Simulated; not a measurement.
Born–Oppenheimer molecular dynamics of BrFGeH4 (7 atoms, charge 0, multiplicity 1). It starts at the highest image of a converged band. Of that band: Neighbouring images differ by up to 1.3 eV, so the band resolves the path poorly. A vibrational analysis at the climbing image gives one clearly imaginary mode, 1059i cm⁻¹: a first-order saddle point.

Level of theory: RKS PBE0/def2-mTZVP.

```json
{
  "ensemble": "NVE (velocity Verlet)",
  "time step": "0.5 fs",
  "steps asked": "200",
  "starting velocities drawn for": "100 K",
  "seed": "3794"
}
```

Frames 5 fs apart, positions in Å, forces in eV/Å.

Velocities at 15 fs (Å/ps):

```
Ge -1.69 0.25 0.49
H 29.88 -30.00 25.80
H -0.43 -2.51 29.78
F -0.73 0.21 -1.40
H 10.13 6.51 -2.28
Br 0.62 0.47 -0.88
H 46.79 -33.17 7.79
```

```xyz
7
Properties=species:S:1:pos:R:3:forces:R:3 time_fs=15 energy_less_start_eV=-0.313 T=585
Ge -0.204 0.098 -0.069 -1.74 0.67 1.00
H 0.174 -0.876 1.645 1.03 -0.61 0.20
H 1.228 0.584 0.157 -0.02 -0.18 0.26
F -0.879 1.528 -0.744 0.05 0.24 -0.84
H -0.494 -1.232 -0.740 -0.01 -0.01 -0.15
Br -2.418 0.219 1.589 0.75 0.11 -0.88
H -0.538 -0.630 1.795 -0.06 -0.23 0.41
7
Properties=species:S:1:pos:R:3:forces:R:3 time_fs=20 energy_less_start_eV=-0.791 T=1323
Ge -0.215 0.101 -0.065 -1.91 1.00 1.51
H 0.424 -1.091 1.797 -0.45 -0.06 0.26
H 1.207 0.548 0.331 -0.30 -0.16 0.05
F -0.882 1.531 -0.757 0.25 0.08 -0.85
H -0.446 -1.216 -0.777 0.00 -0.10 -0.20
Br -2.413 0.221 1.583 1.56 -0.18 -1.03
H -0.308 -0.827 1.884 0.85 -0.59 0.26
7
Properties=species:S:1:pos:R:3:forces:R:3 time_fs=25 energy_less_start_eV=-1.204 T=1963
Ge -0.233 0.107 -0.056 -2.55 0.41 1.39
H 0.694 -1.364 1.996 0.64 -0.36 0.03
H 1.126 0.478 0.522 -0.02 0.05 0.03
F -0.882 1.534 -0.780 0.48 -0.08 -0.71
H -0.397 -1.209 -0.854 0.05 0.38 0.08
Br -2.404 0.223 1.575 1.98 -0.40 -1.09
H 0.007 -1.120 2.049 -0.57 0.00 0.28
7
Properties=species:S:1:pos:R:3:forces:R:3 time_fs=30 energy_less_start_eV=-1.505 T=2428
Ge -0.259 0.114 -0.042 -2.53 0.65 1.67
H 1.005 -1.685 2.213 0.06 -0.08 0.01
H 1.032 0.416 0.718 -0.07 0.09 -0.09
F -0.876 1.536 -0.812 0.63 -0.13 -0.50
H -0.339 -1.131 -0.921 -0.03 0.03 -0.05
Br -2.389 0.224 1.562 2.01 -0.50 -1.14
H 0.301 -1.454 2.272 -0.07 -0.06 0.10
7
Properties=species:S:1:pos:R:3:forces:R:3 time_fs=35 energy_less_start_eV=-1.717 T=2756
Ge -0.294 0.124 -0.022 -2.34 0.74 1.72
H 1.322 -2.020 2.432 -0.73 0.20 0.08
H 0.920 0.374 0.889 -0.12 0.07 -0.28
F -0.862 1.537 -0.850 0.67 -0.09 -0.28
H -0.286 -1.041 -0.998 -0.05 -0.16 -0.02
Br -2.368 0.223 1.547 1.85 -0.52 -1.16
H 0.589 -1.809 2.521 0.71 -0.23 -0.05
7
Properties=species:S:1:pos:R:3:forces:R:3 time_fs=40 energy_less_start_eV=-1.895 T=3032
Ge -0.337 0.136 0.003 -2.28 0.32 0.88
H 1.604 -2.349 2.656 0.71 -0.17 -0.13
H 0.790 0.351 1.000 0.26 0.12 -0.16
F -0.839 1.537 -0.892 0.61 -0.02 -0.07
H -0.245 -0.979 -1.068 -0.09 0.08 0.44
Br -2.341 0.221 1.527 1.50 -0.50 -1.10
H 0.909 -2.180 2.774 -0.72 0.17 0.13
7
Properties=species:S:1:pos:R:3:forces:R:3 time_fs=45 energy_less_start_eV=-2.067 T=3297
Ge -0.386 0.149 0.031 -1.58 0.67 0.78
H 1.915 -2.686 2.873 -0.07 0.02 0.01
H 0.714 0.355 1.067 0.26 0.12 -0.26
F -0.809 1.536 -0.935 0.49 -0.01 0.13
H -0.227 -0.913 -1.050 -0.13 -0.34 0.21
Br -2.310 0.217 1.505 0.96 -0.45 -0.86
H 1.199 -2.543 3.033 0.06 -0.01 -0.01
7
Properties=species:S:1:pos:R:3:forces:R:3 time_fs=50 energy_less_start_eV=-2.200 T=3504
Ge -0.441 0.164 0.061 -0.35 0.81 0.29
H 2.221 -3.020 3.089 -0.68 0.11 0.19
H 0.698 0.389 1.072 0.08 0.10 -0.37
F -0.773 1.536 -0.976 0.34 -0.13 0.30
H -0.239 -0.922 -0.979 -0.20 -0.43 0.11
Br -2.276 0.211 1.480 0.13 -0.35 -0.33
H 1.492 -2.908 3.293 0.68 -0.10 -0.19
7
Properties=species:S:1:pos:R:3:forces:R:3 time_fs=55 energy_less_start_eV=-2.236 T=3559
Ge -0.497 0.182 0.093 1.16 0.32 -1.32
H 2.497 -3.349 3.313 0.77 -0.08 -0.26
H 0.707 0.447 0.997 0.13 0.10 -0.12
F -0.732 1.533 -1.014 0.15 -0.37 0.42
H -0.300 -1.019 -0.872 -0.30 0.15 0.38
Br -2.241 0.205 1.454 -1.13 -0.19 0.65
H 1.815 -3.277 3.544 -0.77 0.08 0.26
7
Properties=species:S:1:pos:R:3:forces:R:3 time_fs=60 energy_less_start_eV=-2.053 T=3276
Ge -0.549 0.201 0.120 3.23 0.47 -2.53
H 2.803 -3.683 3.528 -0.16 0.01 0.06
H 0.740 0.528 0.889 -0.08 -0.01 0.00
F -0.689 1.526 -1.046 -0.11 -0.55 0.43
H -0.429 -1.097 -0.691 -0.15 0.07 -0.03
Br -2.210 0.198 1.430 -2.88 0.02 2.12
H 2.107 -3.642 3.805 0.16 -0.01 -0.06
7
Properties=species:S:1:pos:R:3:forces:R:3 time_fs=65 energy_less_start_eV=-1.622 T=2610
Ge -0.591 0.222 0.138 5.22 0.42 -3.84
H 3.101 -4.013 3.743 -0.60 0.00 0.28
H 0.757 0.605 0.783 -0.19 -0.18 0.16
F -0.648 1.512 -1.073 -0.40 -0.55 0.30
H -0.592 -1.158 -0.516 0.15 0.03 -0.40
Br -2.188 0.192 1.413 -4.78 0.27 3.77
H 2.407 -4.009 4.064 0.60 0.00 -0.28
7
Properties=species:S:1:pos:R:3:forces:R:3 time_fs=70 energy_less_start_eV=-1.268 T=2063
Ge -0.615 0.243 0.144 5.92 -0.39 -4.80
H 3.372 -4.345 3.972 0.76 0.04 -0.40
H 0.738 0.643 0.718 0.11 -0.20 0.42
F -0.612 1.491 -1.096 -0.60 -0.31 0.04
H -0.719 -1.199 -0.429 0.45 0.46 -0.43
Br -2.180 0.186 1.407 -5.87 0.44 4.77
H 2.735 -4.375 4.310 -0.76 -0.04 0.40
```

Of the whole run (100 fs, mean temperature of the second half 2987 K): The conserved energy stayed within 0.077 meV per atom of its start (net change 0.018 meV per atom), so the integration is sound. The kinetic energy rose, since the run started high on the potential surface and went downhill. It ends in pieces (BrFGeH2 + H2), so much of that is their flight and rotation, not heat. A run of 0.1 ps of so small a system gives no equilibrium averages. The orbitals stay closed-shell, which can raise the energy where a bond breaks towards radicals; this wasn't checked here.

Time of the run: 6.9 min on 2 threads of Intel(R) Xeon(R) Platinum 8375C CPU @ 2.90GHz (Ice Lake) (shared host), peak memory 0.26 GiB.
